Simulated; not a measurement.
A set of 12 reactions (group exchange), with CCSD(T)/CBS values in kJ/mol:

```json
{"reaction": "`C=C(F)C(=N)O` + `C=C(F)F` → `C=C(F)C=C(F)F` + `N=CO`", "ΔE": "-4.2"}
{"reaction": "`[F][Al]([F])[Cl]` + GeH₄ → `[F][Al]([Cl])[GeH3]` + H–F", "ΔE": "138.7"}
{"reaction": "`CSS[SiH2][SiH3]` + `O[SiH](F)S` → `O[SiH](F)[SiH2][SiH3]` + `CSSS`", "ΔE": "153.0"}
{"reaction": "`OCCC[SiH3]` + `C[CH2][Al]([CH3])[F]` → `C[CH2][Al]([F])[SiH3]` + `CCCCO`", "ΔE": "30.3"}
{"reaction": "`F[SiH2]C(F)[SiH3]` + `C=C[SiH](O)O` → `O[SiH](O)/C=C\\[SiH2]F` + `FC[SiH3]`", "ΔE": "-14.7"}
{"reaction": "`OCN1CO[SiH2]1` + `[InH2][I]` → `O[CH2][InH][I]` + `C1N[SiH2]O1`", "ΔE": "-8.5"}
{"reaction": "`C[NH][AlH][OH]` + `[SiH3][SeH]` → `[OH][AlH][SiH2][SeH]` + CH₃NH₂", "ΔE": "82.0"}
{"reaction": "`[SeH][CH]1[CH2][GeH2]1` + `C1CO1` → `[SeH]C1CO1` + `[CH2]1[CH2][GeH2]1`", "ΔE": "5.5"}
{"reaction": "`OB/C=[N]/[GeH3]` + `CBC` → `CBCBO` + `C=[N][GeH3]`", "ΔE": "-10.0"}
{"reaction": "`[CH3][Zn][CH2]S` + `O[CH2][ZnH]` → `[CH3][Zn][CH2]O` + `S[CH2][ZnH]`", "ΔE": "0.5"}
{"reaction": "`C[SiH2]BCl` + CH₃OH → `OCBCl` + `C[SiH3]`", "ΔE": "-27.9"}
{"reaction": "`OC1=CN1` + `CCl` → `ClCC1=CN1` + H₂O", "ΔE": "-45.7"}
```

Program: an electronic-structure code. Geometries: PBE0-D4/def2-TZVP. ΔE: electronic, gas phase. CCSD(T)/CBS is the MP2 limit (def2-TZVPP, def2-QZVPP) plus CCSD(T) − MP2 in def2-TZVPP, frozen cores. This one scheme is used for every species. Double bonds are as drawn, so ΔE can hold a change between cis and trans. DFT in def2-TZVPP. B3LYP here is the variant with VWN-RPA as its local correlation; programs differ in this. def2 core potentials past Kr. For Ge, I, In, Se outer-core shells are correlated without core-valence functions, which leaves a few kJ/mol of doubt a bond. Scalar relativity is left out up to krypton. One conformer a species, not always the lowest.

Problem. Give the mean, mean absolute and largest difference (level minus CCSD(T)/CBS, kJ/mol) for: PBE0-D4, B3LYP-D4, ωB97X-V, PBE, r2SCAN, B3LYP, HF/def2-TZVPP, MP2/def2-TZVPP, SCS-MP2/def2-TZVPP, CCSD/def2-TZVPP, CCSD(T)/def2-TZVPP, MP2/def2-QZVPP, HF/CBS(def2), CCSD/CBS(def2). (An estimate is asked.)

Solution. Computed: 
```tsv
level	mean	mean absolute	largest
PBE0-D4	-3.4	7.0	-14.4
B3LYP-D4	0.0	4.3	14.4
ωB97X-V	1.4	4.0	15.4
PBE	-5.9	9.6	-30.6
r2SCAN	-0.5	5.0	19.3
B3LYP	0.1	7.0	20.7
HF/def2-TZVPP	7.6	10.0	30.7
MP2/def2-TZVPP	2.1	4.4	13.2
SCS-MP2/def2-TZVPP	3.1	4.0	11.6
CCSD/def2-TZVPP	1.8	2.7	10.0
CCSD(T)/def2-TZVPP	0.9	1.9	6.8
MP2/def2-QZVPP	1.7	4.9	11.9
HF/CBS(def2)	8.0	10.4	30.6
CCSD/CBS(def2)	0.9	1.1	3.2
```

The largest T1 diagnostic in the set is 0.014, for `O[CH2][ZnH]` (customary mark 0.02).

CCSD(T)/CBS is a level of theory with its own doubt, and the functionals carry their triple-zeta basis error, so these figures describe this set and don't rank the functionals.

Wall-clock times of runs on species here (2 to 15 atoms): PBE0-D4/def2-TZVPP single point (48 runs), 0.15 to 8.5 s each on 2 to 4 threads, plus one NVIDIA H100 GPU for 2 of the runs; wB97X-V/def2-TZVPP single point (48 runs), 0.4 to 15 s each on 2 to 4 threads, plus one NVIDIA H100 GPU for 2 of the runs; CCSD(T)/def2-QZVPP single point (7 runs), 0.75 s to 9.2 min each on 2 to 4 threads; PBE0-D4/def2-TZVP vibrational analysis (36 runs), 0.8 s to 4 min each on 2 to 4 threads, plus one NVIDIA H100 GPU for one of the runs. They ran on various AMD EPYC, Arm Neoverse and Intel Xeon processors (where recorded). Some hosts and some GPUs were shared with other jobs. The program was a development build.
